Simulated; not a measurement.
Reaction (ligand exchange at a W–C bond): `[CH3][W]([CH3])(=[O])=[O]` + H–F → `[CH3][W](=[O])(=[O])[F]` + CH₄

Computed with an electronic-structure code on PBE0-D4/def2-TZVP structures; ΔE is electronic, products minus reactants. CBS: MP2 limit from def2 TZ/QZ plus the TZ coupled-cluster correction, frozen cores. This one scheme is used for every species. Functionals use def2-TZVPP. def2 core potentials past Kr. For W outer-core shells are correlated without core-valence functions, which leaves a few kJ/mol of doubt a bond.

```json
{"species": "`[CH3][W]([CH3])(=[O])=[O]`", "PBE energy (Eh)": "-297.37836"}
{"species": "H–F", "PBE energy (Eh)": "-100.39340"}
{"species": "`[CH3][W](=[O])(=[O])[F]`", "PBE energy (Eh)": "-357.36833"}
{"species": "CH₄", "PBE energy (Eh)": "-40.46430"}
```

Problem. Work out ΔE.

Solution. ΔE = (-357.36833) + (-40.46430) − (-297.37836) − (-100.39340) = -0.06087 Eh = -1.66 eV. CCSD(T)/CBS gives -1.50 eV.

Largest T1 diagnostic among the species: 0.023, so the coupled-cluster value is less sure than usual.

From r2SCAN to r2SCAN0 (25 % exact exchange), in def2-TZVPP and without D4, ΔE moves by +0.08 eV. In def2-TZVPP, CCSD(T) changes the Hartree–Fock value by +0.23 eV (the triples alone add +0.01 eV) and MP2 changes it by +0.26 eV. The D4 term adds +0.07 eV with B3LYP and +0.04 eV with PBE0; it sums over pairs of atoms, weighted by their polarisabilities, and B3LYP, whose exchange is more repulsive, gets the larger term.

B3LYP here is the variant with VWN-RPA as its local correlation; programs differ in this.

Wall-clock times of runs on species here (2 to 11 atoms): PBE0-D4/def2-TZVPP single point (4 runs), 0.15 to 3.7 s each; PBE0-D4/def2-TZVP relaxation (4 runs), 0.76 to 48 s each; PBE0-D4/def2-TZVP vibrational analysis (4 runs), 1.2 s to 2.8 min each; CCSD(T)/def2-TZVPP single point (4 runs), 0.25 s to 6.9 min each. They ran on 2 to 4 threads of Arm Neoverse V1 or Intel Xeon Platinum 8488C (where recorded). Some hosts were shared with other jobs. The program was a development build.
